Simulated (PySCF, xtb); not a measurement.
C7H8, SMILES C1C2C3C4C1C4C32.

GFN2-xTB in xtb at its own geometry gives an orbital gap of 7.04 eV and a dipole moment of 0.17 D.

Coordinates come from a r2SCAN-D4/def2-SVP optimisation. One conformer was computed; it need not be the lowest.

Problem. What does PySCF with PBE0/def2-TZVP give? (An estimate is asked for; the answer gives what the named calculation found.)

Solution. gap 7.89 eV (levels -6.38 and 1.51 eV), dipole 0.02 D.
